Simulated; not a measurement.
Values are calculated unless marked as measured or tabulated.
All-electron atom: the tennessine ion Ts17+ in [Hg] 5f14 6p(1/2: 2, 3/2: 3) 6d(3/2: 1, 5/2: 0) (not the ground configuration).

Level of theory: Dirac Kohn-Sham, relativistic LDA (MacDonald-Vosko exchange, VWN5 correlation), spin-unpolarised, spherical densities, finite nucleus; Fermi nuclear charge, rms radius 6.13 fm (estimated from 0.836 A^(1/3) + 0.57 fm) (a radial shooting solver on a logarithmic mesh with Libxc functionals).

Energy parts (hartree):
| part | energy |
|---|---|
| total | -53230.2148 |
| kinetic | 79768.1880 |
| electron-nucleus | -149934.8004 |
| Hartree | 17483.5518 |
| exchange-correlation | -547.1541 |

Orbitals (lengths in bohr, moments of r in powers of bohr; r(90%) holds 90 % of the orbital's charge):
orbital,occ.,eigenvalue (hartree),<1/r>,<r^4>,<r>,r(90%),small-component weight
1s1/2,2,-7880.652,207.8,4.778e-08,0.009054,0.0174,2.29e-01
2s1/2,2,-1647.358,56.66,5.525e-06,0.03706,0.0604,5.72e-02
2p1/2,2,-1612.703,58.08,2.769e-06,0.02827,0.0503,5.82e-02
2p3/2,4,-1108.386,30.20,9.723e-06,0.04253,0.0694,4.24e-02
3s1/2,2,-455.1663,19.57,0.0002013,0.09894,0.148,2.02e-02
3p1/2,2,-436.9555,19.81,0.0001588,0.09085,0.140,2.04e-02
3p3/2,4,-313.7648,12.39,0.0003911,0.1163,0.175,1.56e-02
3d3/2,4,-284.1452,12.30,0.0002320,0.09873,0.154,1.56e-02
3d5/2,6,-264.2012,11.30,0.0002886,0.1055,0.163,1.46e-02
4s1/2,2,-141.3046,8.265,0.003749,0.2122,0.305,7.98e-03
4p1/2,2,-132.0301,8.250,0.003541,0.2070,0.301,7.95e-03
4p3/2,4,-96.32415,5.730,0.007624,0.2528,0.364,6.10e-03
4d3/2,4,-81.68984,5.570,0.007063,0.2434,0.359,5.88e-03
4d5/2,6,-76.18132,5.211,0.008421,0.2551,0.375,5.52e-03
4f5/2,6,-56.92962,5.010,0.006601,0.2337,0.355,5.17e-03
4f7/2,8,-55.27573,4.877,0.007161,0.2391,0.362,5.02e-03
5s1/2,2,-46.69734,3.840,0.05188,0.4156,0.585,3.13e-03
5p1/2,2,-42.38742,3.758,0.05515,0.4196,0.595,3.04e-03
5p3/2,4,-31.70689,2.781,0.1155,0.5062,0.715,2.28e-03
5d3/2,4,-25.36097,2.593,0.1433,0.5279,0.758,2.04e-03
5d5/2,6,-23.87806,2.445,0.1704,0.5518,0.791,1.90e-03
5f5/2,6,-16.19446,2.136,0.2725,0.6053,0.895,1.50e-03
5f7/2,8,-15.84211,2.084,0.2949,0.6179,0.913,1.45e-03
6s1/2,2,-18.08833,1.806,0.6948,0.8037,1.12,1.08e-03
6p1/2,2,-16.34641,1.722,0.8216,0.8358,1.17,1.00e-03
6p3/2,3,-13.46062,1.356,1.602,0.9921,1.38,7.58e-04
6d3/2,1,-11.07262,1.217,2.382,1.091,1.52,6.37e-04
6d5/2,0,-10.69345,1.167,2.727,1.130,1.58,6.04e-04

The highest occupied level is 6d3/2 at -301.30 eV. The electron density at the nucleus is 5.412e+07 e/bohr^3. Summed over all electrons, <r^2> = 21.22 bohr^2, which gives a Langevin (diamagnetic) susceptibility term of -16.8 x 10^-6 cm^3/mol. The density falls to 0.001 e/bohr^3 at r = 2.09 bohr.

Run time: the run behind this needed 0.26 s of wall time on one thread (processor not recorded).
